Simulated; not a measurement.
The gradient vanishes at this geometry of C3H10Ga2, reached from a start meant as C3H10Ga2.

```xyz
15

C     -0.8041     1.6460    -0.1203
Ga    -1.0934    -1.2953     0.8182
C     -0.4595     0.2140    -0.4180
C      0.3209    -0.1003    -1.4929
Ga     1.6121    -0.4929     0.5574
H     -1.8824     1.7909    -0.3024
H     -0.2510     2.3630    -0.7488
H     -0.6412     1.8972     0.9377
H      0.6210    -1.5619     1.4245
H     -1.3270    -2.6662     0.0809
H     -1.8176    -0.8135     2.1275
H      0.4867    -1.1365    -1.8005
H      0.7228     0.6689    -2.1678
H      2.6523    -1.3496    -0.2423
H      1.8604     0.8362     1.3468
```
Charge 0, spin multiplicity 1.

Problem. Minimum or saddle, according to PBE/def2-TZVP, restricted?

Solution. Minimum. Vibrational wavenumbers (cm⁻¹): 112, 120, 137, 166, 190, 206 (the lowest ones). Another start of this set ends 26.6 kcal/mol lower at this level (the intended structure, SMILES [CH3][Ga]([CH3])[CH2][GaH2]; C1).
